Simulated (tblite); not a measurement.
Species: C₆H₆O₂Si.
Atom-mapped SMILES: `[O:1]=[C:2]1[CH:3]=[CH:4][C:5]([SiH3:6])=[CH:7][C:8]1=[O:9]` (hydrogens: H10 on C3; H11 on C4; H12, H13, H14 on Si6; H15 on C7)

Computed with GFN2-xTB (tblite), gas phase: L-BFGS steps from a force-field or distance-geometry start until the largest atomic force falls under 0.01 eV/Å.

Step 1: E = -698.8846 eV
```
atom  x, y, z in Å  |  force x, y, z in eV/Å
O1     -3.4659   -0.2288    0.0952    0.010   0.232   0.018
C2     -2.2585   -0.1358    0.0586   -0.060  -0.081   0.123
C3     -1.4089   -1.2849   -0.2617    0.279   0.145  -0.064
C4     -0.0684   -1.1672   -0.3030   -0.537   0.059   0.148
C5      0.6095    0.0793   -0.0013    0.129  -0.057  -0.086
Si6     2.4879    0.0696   -0.0975    0.645   0.054   0.106
C7     -0.0779    1.1987    0.3065   -0.145  -0.215   0.005
C8     -1.5385    1.2022    0.3775    0.049  -0.215  -0.170
O9     -2.1630    2.1962    0.6627   -0.329   0.151   0.076
H10    -1.9178   -2.2197   -0.4746    0.065   0.160   0.033
H11     0.5150   -2.0451   -0.5446    0.183   0.147   0.006
H12     3.0135    1.1737    0.7182   -0.084  -0.120  -0.088
H13     2.8881    0.2378   -1.4989   -0.059  -0.029   0.039
H14     2.9856   -1.2236    0.4083   -0.115   0.160  -0.062
H15     0.3949    2.1555    0.5327   -0.030  -0.391  -0.086
```

Step 2: E = -698.9024 eV
```
atom  x, y, z in Å  |  force x, y, z in eV/Å
O1     -3.4659   -0.2232    0.0956   -0.045   0.145   0.024
C2     -2.2585   -0.1412    0.0608   -0.088   0.292   0.127
C3     -1.4083   -1.2792   -0.2625   -0.105  -0.175  -0.067
C4     -0.0762   -1.1684   -0.3004    0.144   0.180   0.098
C5      0.6115    0.0780   -0.0034    0.170  -0.055  -0.044
Si6     2.5057    0.0708   -0.0945    0.092   0.018  -0.033
C7     -0.0842    1.1940    0.3070    0.164  -0.224  -0.054
C8     -1.5364    1.2011    0.3743   -0.410   0.058   0.007
O9     -2.1691    2.1974    0.6639   -0.025  -0.253  -0.065
H10    -1.9160   -2.2158   -0.4738    0.054   0.152   0.026
H11     0.5185   -2.0401   -0.5440    0.095   0.137   0.014
H12     3.0111    1.1702    0.7156    0.022   0.058   0.046
H13     2.8866    0.2371   -1.4977   -0.016  -0.018  -0.017
H14     2.9826   -1.2193    0.4066   -0.026  -0.001   0.006
H15     0.3943    2.1467    0.5308   -0.027  -0.312  -0.065
```

Step 3: E = -698.9112 eV
```
atom  x, y, z in Å  |  force x, y, z in eV/Å
O1     -3.4666   -0.2187    0.0961   -0.132   0.113   0.034
C2     -2.2598   -0.1392    0.0637   -0.041   0.195   0.045
C3     -1.4101   -1.2795   -0.2638    0.030   0.042   0.017
C4     -0.0768   -1.1664   -0.2978    0.125   0.077   0.037
C5      0.6149    0.0766   -0.0049    0.177  -0.042  -0.014
Si6     2.5146    0.0716   -0.0938   -0.117   0.008  -0.079
C7     -0.0844    1.1886    0.3063    0.053  -0.166  -0.058
C8     -1.5419    1.2018    0.3731   -0.071  -0.205  -0.028
O9     -2.1719    2.1938    0.6633   -0.161   0.019   0.000
H10    -1.9143   -2.2119   -0.4731   -0.024   0.008  -0.010
H11     0.5213   -2.0359   -0.5436    0.063   0.122   0.017
H12     3.0104    1.1696    0.7152    0.064   0.127   0.096
H13     2.8857    0.2366   -1.4975    0.010  -0.011  -0.051
H14     2.9809   -1.2175    0.4059    0.017  -0.074   0.036
H15     0.3937    2.1383    0.5290    0.008  -0.211  -0.041
```

Step 4: E = -698.9180 eV
```
atom  x, y, z in Å  |  force x, y, z in eV/Å
O1     -3.4700   -0.2125    0.0972   -0.029   0.087   0.035
C2     -2.2613   -0.1349    0.0667   -0.151   0.004  -0.042
C3     -1.4113   -1.2775   -0.2644    0.165   0.172   0.073
C4     -0.0750   -1.1639   -0.2951   -0.021   0.005  -0.010
C5      0.6212    0.0746   -0.0065    0.080  -0.040   0.012
Si6     2.5207    0.0724   -0.0945   -0.166   0.021  -0.056
C7     -0.0847    1.1809    0.3048   -0.068  -0.062  -0.040
C8     -1.5465    1.1980    0.3713    0.016   0.003   0.059
O9     -2.1780    2.1918    0.6631   -0.006  -0.118  -0.052
H10    -1.9135   -2.2086   -0.4727   -0.053  -0.044  -0.024
H11     0.5249   -2.0295   -0.5428    0.059   0.044   0.004
H12     3.0109    1.1714    0.7166    0.071   0.124   0.091
H13     2.8850    0.2358   -1.4983    0.030  -0.004  -0.081
H14     2.9797   -1.2172    0.4060    0.039  -0.097   0.046
H15     0.3934    2.1270    0.5266    0.035  -0.094  -0.015
```

Task: Estimate the geometry and energy of step 5. (The exact step hangs on the optimiser's Hessian estimate; all steps are aligned on step 4, rigid shifts and turns removed.)

Result: E = -698.9212 eV, largest force 0.195 eV/Å
```
atom  x, y, z in Å  |  force x, y, z in eV/Å
O1     -3.4723   -0.2070    0.0986   -0.136   0.037   0.028
C2     -2.2652   -0.1323    0.0679    0.019  -0.065  -0.069
C3     -1.4092   -1.2734   -0.2634   -0.048   0.055   0.058
C4     -0.0744   -1.1622   -0.2935    0.072  -0.029  -0.038
C5      0.6264    0.0727   -0.0073   -0.081   0.015   0.035
Si6     2.5220    0.0734   -0.0959   -0.078   0.031  -0.001
C7     -0.0861    1.1750    0.3032   -0.051  -0.011  -0.021
C8     -1.5496    1.1967    0.3714    0.154  -0.119   0.018
O9     -2.1814    2.1877    0.6618   -0.053   0.057  -0.002
H10    -1.9138   -2.2071   -0.4729    0.008   0.045  -0.004
H11     0.5283   -2.0248   -0.5422    0.038  -0.004  -0.002
H12     3.0124    1.1746    0.7189    0.047   0.067   0.045
H13     2.8852    0.2353   -1.5002    0.033  -0.002  -0.077
H14     2.9796   -1.2186    0.4068    0.031  -0.056   0.030
H15     0.3938    2.1182    0.5249    0.044  -0.019   0.000
```

The energy changes by -0.0033 eV. The first-order estimate −F·Δx gives -0.0059 eV and the mean of the old and new forces, exact on a quadratic surface, -0.0033 eV. The step makes an angle of 49° with the force vector and moves no atom by more than 0.009 Å.

What follows is the cost of the whole relaxation. The run took 0.48 s wall on one thread, Arm Neoverse V2 (aarch64), no GPU, shared host with 192 logical CPUs at a one-minute load of 69.
